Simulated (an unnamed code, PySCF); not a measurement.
Ways to break one bond of C[Si](C)(Cl)Cl:

A. C[Si](C)(Cl)Cl → [CH2][Si](C)(Cl)Cl + H atom
B. C[Si](C)(Cl)Cl [dichloro(dimethyl)silane] -> [CH3] (CH3) + C[Si](Cl)Cl
C. C[Si](C)(Cl)Cl [dichloro(dimethyl)silane] → C[Si](C)Cl + Cl atom

Quantity: bond dissociation energy (enthalpy at 298 K, with B3LYP-D3(BJ) rigid-rotor harmonic-oscillator terms), kcal/mol. Geometries: B3LYP-D3(BJ)/def2-TZVP minima from the unnamed code, one conformer each, not searched for the lowest. Frequencies are from the unnamed code or PySCF. Valence correlation only, unless marked. UHF or UKS for open shells. Spin-orbit coupling is left out. No relativistic terms. CBS marks a two-point X^-3 extrapolation of the correlation energy; Hartree-Fock from the larger set. [CCSD(T)-MP2]/basis is that difference in the basis named.

```tsv
	RI-HF/cc-pV(T+d)Z (unnamed code)	revPBE-D4/def2-TZVPD (unnamed code + dftd4)	r2SCAN0/def2-TZVPD (unnamed code)	RI-MP2/CBS(cc-pV(T+d)Z,cc-pV(Q+d)Z)+[CCSD(T)-MP2]/cc-pV(T+d)Z (unnamed code)
A	75.1	97.7	97.3	102.9
B	66.8	86.7	85.8	94.6
C	87.3	110.1	111.5	117.0
```
